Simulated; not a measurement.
Input:

Input:
```yaml
crystal:
  periodic: [false, false, false]
  atoms:
    - {symbol: Cd, position_ang: [-0.00000000, -0.00000000, -0.59277623]}
    - {symbol: Cl, position_ang: [0.00000000, 0.00000000, 1.67372111]}
basis:
  gaussian:
    orbitals: def2-TZVP
hamiltonian:
  xc: {name: r2SCAN}
total_charge: 1
relax: {f_tol: 0.003, max_steps: 100}
```

Problem. What final total energy does it print?

Solution. -627.70482 Eh (r2SCAN/def2-TZVP). The basis has 77 functions.
